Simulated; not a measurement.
Results of a calculation; reference values are marked as such.
Mt, 109 electrons, occupied as [Rn] 5f13.5 6d7.5 7s2 (fractional occupations, a model configuration). Level of theory: scalar-relativistic Kohn-Sham, PBE, spin-polarised, spherical densities, point nucleus; open shells are filled with parallel spins first (spin-orbit coupling, left out, can overturn this in heavy ions) (a radial shooting solver on a logarithmic mesh with Libxc functionals).

Normalised radial functions P(r) = r R(r), r in bohr:

r           6d up
0.000862   0.0000
0.001178   0.0000
0.001609   0.0001
0.002216   0.0002
0.003027   0.0004
0.004135   0.0009
0.005649   0.0019
0.007718   0.0041
0.01054    0.0088
0.0144     0.0183
0.01968    0.0362
0.02688    0.0672
0.03702    0.1147
0.05058    0.1667
0.0691     0.1916
0.0944     0.1351
0.129     -0.0310
0.1762    -0.2206
0.2407    -0.2275
0.3288     0.0503
0.4492     0.3565
0.6186     0.2724
0.8452    -0.2072
1.155     -0.6693
1.577     -0.8052
2.155     -0.6468
2.944     -0.3890
4.022     -0.1778
5.495     -0.0601
7.507     -0.0135

6d up: eigenvalue -6.875 eV, 3 radial nodes at r = 0.123, 0.315, 0.750 bohr, <r> = 1.93 bohr, 90 % of the charge inside 2.97 bohr.

The run behind this took 0.4 s of wall time on one thread (processor not recorded).
